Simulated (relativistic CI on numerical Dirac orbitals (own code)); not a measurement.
# Forbidden lines of Sg⁸³⁺

Calculated at this level of theory: Dirac-Coulomb-Breit CI, orbitals from a KLI potential per configuration, model QED (radiative potential, 1s self-energy scaled to tabulated hydrogen-like ionisation energies), unscaled Slater integrals (own radial code, finite nucleus).

Configurations in the expansion (outside the closed core [Ne]): 3s²3p⁶3d⁵, 3s²3p⁵3d⁶, 3s²3p⁴3d⁷, 3s3p⁶3d⁶, 3p⁶3d⁷, 3s3p⁵3d⁷, 3s²3p⁶3d⁴4s, 3s²3p⁶3d⁴4p, 3s²3p⁴3d⁶4s, 3s²3p⁶3d⁴4d, 3s²3p⁵3d⁵4s, 3s²3p⁶3d⁴4f, 3s²3p⁴3d⁶4p, 3s²3p⁶3d³4s², 3s²3p⁵3d⁵4p, 3s3p⁵3d⁶4s, 3s²3p⁶3d³4s4p, 3s3p⁵3d⁶4p, 3s²3p⁶3d⁴5s, 3s²3p⁵3d⁴4s², 3p⁶3d⁶4s, 3p⁶3d⁵4s². Levels of other configurations are missing.

```tsv
λ vac (Å)	Lower	Upper	Type	A (s⁻¹)	gf	Branching (%)
30.208	3s²3p⁶3d⁵ ⁴G7/2 [4]	3s²3p⁶3d⁵ ⁴F5/2 [22]	M1	1.77e+08	1.46e-04	23.4
30.320	3s²3p⁶3d⁵ ²D3/2 [10]	3s²3p⁶3d⁵ ²D5/2 [27]	M1	1.50e+08	1.24e-04	57.9
30.322	3s²3p⁶3d⁵ ⁶S5/2 [2]	3s²3p⁶3d⁵ ⁴P3/2 [17]	M1	2.46e+08	1.36e-04	22.8
30.365	3s²3p⁶3d⁵ ²F7/2 [8]	3s²3p⁶3d⁵ ²G9/2 [25]	M1	1.58e+08	2.18e-04	84.6
30.385	3s²3p⁶3d⁵ ²G9/2 [6]	3s²3p⁶3d⁵ ²G7/2 [23]	M1	1.31e+08	1.45e-04	38.9
30.602	3s²3p⁶3d⁵ ⁴D3/2 [5]	3s²3p⁶3d⁵ ⁴F5/2 [22]	M1	1.09e+08	9.19e-05	14.4
30.901	3s²3p⁶3d⁵ ²H11/2 [3]	3s²3p⁶3d⁵ ²H9/2 [19]	M1	1.27e+08	1.81e-04	19.6
30.973	3s²3p⁶3d⁵ ⁴G11/2 [12]	3s²3p⁶3d⁵ ²H11/2 [38]	M1	4.63e+08	7.99e-04	55.7
30.976	3s²3p⁶3d⁵ ⁴G7/2 [4]	3s²3p⁶3d⁵ ²H9/2 [19]	M1	8.14e+07	1.17e-04	12.6
31.103	3s²3p⁶3d⁵ ⁴D7/2 [13]	3s²3p⁶3d⁵ ²F7/2 [39]	M1	2.88e+08	3.34e-04	25.6
31.165	3s²3p⁶3d⁵ ⁶S5/2 [11]	3s²3p⁶3d⁵ ⁴P5/2 [37]	M1	1.18e+09	1.03e-03	73.4
31.243	3s²3p⁶3d⁵ ⁴G9/2 [14]	3s²3p⁶3d⁵ ²F7/2 [39]	M1	3.74e+08	4.38e-04	33.2
31.309	3s²3p⁶3d⁵ ⁴G9/2 [14]	3s²3p⁶3d⁵ ²H11/2 [38]	M1	1.44e+08	2.54e-04	17.3
31.396	3s²3p⁶3d⁵ ²I13/2 [15]	3s²3p⁶3d⁵ ²H11/2 [38]	M1	1.21e+08	2.14e-04	14.5
31.485	3s²3p⁶3d⁵ ²F7/2 [8]	3s²3p⁶3d⁵ ²G7/2 [23]	M1	1.43e+08	1.70e-04	42.5
31.497	3s²3p⁶3d⁵ ⁶S5/2 [2]	3s²3p⁶3d⁵ ⁴D7/2 [13]	M1	1.80e+08	2.14e-04	25.1
31.518	3s²3p⁶3d⁵ ⁴G7/2 [4]	3s²3p⁶3d⁵ ²F5/2 [18]	M1	2.28e+08	2.03e-04	35.8
31.547	3s²3p⁶3d⁵ ²G9/2 [6]	3s²3p⁶3d⁵ ²G7/2 [20]	M1	1.29e+08	1.54e-04	57.2
31.777	3s²3p⁶3d⁵ ⁴D1/2 [16]	3s²3p⁶3d⁵ ⁴D3/2 [40]	M1	3.60e+08	2.18e-04	25.6
31.843	3s²3p⁶3d⁵ ²D5/2 [7]	3s²3p⁶3d⁵ ²D3/2 [21]	M1	1.94e+08	1.18e-04	68.6
31.844	3s²3p⁶3d⁵ ²G9/2 [6]	3s²3p⁶3d⁵ ²H9/2 [19]	M1	3.73e+08	5.67e-04	57.7
31.846	3s²3p⁶3d⁵ ⁴P3/2 [17]	3s²3p⁶3d⁵ ⁴D3/2 [40]	M1	5.71e+08	3.47e-04	40.7
31.947	3s²3p⁶3d⁵ ⁴D3/2 [5]	3s²3p⁶3d⁵ ²F5/2 [18]	M1	9.05e+07	8.30e-05	14.2
31.960	3s²3p⁶3d⁵ ⁴D3/2 [5]	3s²3p⁶3d⁵ ⁴P3/2 [17]	M1	5.43e+08	3.32e-04	50.4
32.030	3s²3p⁶3d⁵ ⁴D3/2 [5]	3s²3p⁶3d⁵ ⁴D1/2 [16]	M1	6.14e+08	1.89e-04	67.6
32.078	3s²3p⁶3d⁵ ²D5/2 [1]	3s²3p⁶3d⁵ ⁴D3/2 [5]	M1	5.85e+08	3.61e-04	100.0
32.181	3s²3p⁶3d⁵ ²F7/2 [8]	3s²3p⁶3d⁵ ⁴F5/2 [22]	M1	2.61e+08	2.43e-04	34.5
32.268	3s²3p⁶3d⁵ ⁴D7/2 [13]	3s²3p⁶3d⁵ ⁴P5/2 [37]	M1	2.70e+08	2.53e-04	16.8
32.354	3s²3p⁶3d⁵ ²F5/2 [18]	3s²3p⁶3d⁵ ²F7/2 [39]	M1	1.80e+08	2.26e-04	15.9
32.473	3s²3p⁶3d⁵ ²H11/2 [3]	3s²3p⁶3d⁵ ²I13/2 [15]	M1	8.91e+07	1.97e-04	99.7
32.522	3s²3p⁶3d⁵ ²D5/2 [1]	3s²3p⁶3d⁵ ⁴G7/2 [4]	M1	2.81e+08	3.56e-04	99.9
32.567	3s²3p⁶3d⁵ ²H11/2 [3]	3s²3p⁶3d⁵ ⁴G9/2 [14]	M1	1.62e+08	2.58e-04	33.8
32.624	3s²3p⁶3d⁵ ⁶S5/2 [2]	3s²3p⁶3d⁵ ⁶S5/2 [11]	M1	1.09e+09	1.04e-03	89.8
32.649	3s²3p⁶3d⁵ ⁴G7/2 [4]	3s²3p⁶3d⁵ ⁴G9/2 [14]	M1	2.60e+08	4.16e-04	54.1
32.804	3s²3p⁶3d⁵ ⁴G7/2 [4]	3s²3p⁶3d⁵ ⁴D7/2 [13]	M1	2.55e+08	3.30e-04	35.6
32.938	3s²3p⁶3d⁵ ²H11/2 [3]	3s²3p⁶3d⁵ ⁴G11/2 [12]	M1	4.12e+08	8.05e-04	85.7
33.054	3s²3p⁶3d⁵ ²F7/2 [8]	3s²3p⁶3d⁵ ²H9/2 [19]	M1	6.49e+07	1.06e-04	10.0
33.113	3s²3p⁶3d⁵ ²D5/2 [7]	3s²3p⁶3d⁵ ²F5/2 [18]	M1	2.25e+08	2.22e-04	35.4
33.128	3s²3p⁶3d⁵ ²D5/2 [7]	3s²3p⁶3d⁵ ⁴P3/2 [17]	M1	1.89e+08	1.24e-04	17.6
33.779	3s²3p⁶3d⁵ ²G9/2 [6]	3s²3p⁶3d⁵ ⁴D7/2 [13]	M1	1.58e+08	2.17e-04	22.1
33.917	3s²3p⁶3d⁵ ²D5/2 [1]	3s²3p⁶3d⁵ ⁶S5/2 [2]	M1	6.93e+08	7.17e-04	100.0
34.011	3s²3p⁶3d⁵ ²G9/2 [6]	3s²3p⁶3d⁵ ⁴G11/2 [12]	M1	6.86e+07	1.43e-04	14.3
34.028	3s²3p⁶3d⁵ ⁴G7/2 [4]	3s²3p⁶3d⁵ ⁶S5/2 [11]	M1	8.05e+07	8.39e-05	6.6
34.535	3s²3p⁶3d⁵ ²D5/2 [7]	3s²3p⁶3d⁵ ⁴D7/2 [13]	M1	1.13e+08	1.62e-04	15.8
35.304	3s²3p⁶3d⁵ ²D3/2 [10]	3s²3p⁶3d⁵ ⁴F5/2 [22]	M1	1.82e+08	2.04e-04	24.0
```

Terms are leading LS components. Brackets give the number of a level in order of energy, since labels repeat. The list gives strong lines, with weight on those to low levels, among the lowest 400 of 9898 levels, so that lines to higher ones, which can be the strongest, are missing. Levels whose partners in the same complex of configurations lie outside the list can be far off, and so can their lines. Rates are taken at the computed energies, electric ones in the length gauge.

At this charge energies of transitions that change n are usually good to better than 1 %, and those within a shell (Δn = 0) to a few per cent.

LS names give the leading component of a level, which can be under half, so a name can repeat, a term be missing and a line seem to break the LS rules.

Cost: the calculation behind this took 16 s (wall time) on one thread (processor not recorded).
